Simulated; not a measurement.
Input (BHLYP/def2-TZVPD):

Input:
```yaml
crystal:
  periodic: [false, false, false]
  atoms:
    - {symbol: W, position_ang: [0.09768715, -0.08947022, 0.10273409]}
    - {symbol: O, position_ang: [0.65987391, 0.61631571, -1.35584027]}
    - {symbol: O, position_ang: [-1.56348005, 0.21128385, 0.40554995]}
basis:
  gaussian:
    orbitals: def2-TZVPD
hamiltonian:
  xc: {name: BHLYP}
total_charge: -1
magnetization: {spin_polarized: true, initial_magnetization: 1}
```

End of the output:

```
integrals: 0.04 GiB planned
889 factors; their error is unknown
mean field: 0.51 GiB planned
mean field evaluation 1: about -5911.8686 eV, gradient 3.5e1 eV
mean field evaluation 2: about -5873.5083 eV, gradient 1.1e2 eV
mean field evaluation 4: about -5917.4251 eV, gradient 3.6e0 eV
mean field evaluation 8: about -5917.4969 eV, gradient 1.6e-1 eV
mean field evaluation 16: about -5917.5557 eV, gradient 1.1e-1 eV
mean field evaluation 32: about -5917.5770 eV, gradient 9.6e-1 eV
mean field -5917.58744362 eV, -217.4673274684 hartree, gradient 1.0e-5 eV, S^2 0.996553; 3 other end points of the search recorded, 0 dependent functions left out
reference -5917.58757825 eV, -217.4673324158 hartree; 16, 15 occupied and 107, 108 virtual orbitals, 889 factors
Total energy: -5917.58757825 eV, -217.4673324158 hartree
```

This state (charge -1, doublet) is run at the relaxed geometry of the species with charge 0 and multiplicity 3.

The determinant is spin-contaminated: <S^2> is 1.00 against 0.75 for a pure state.
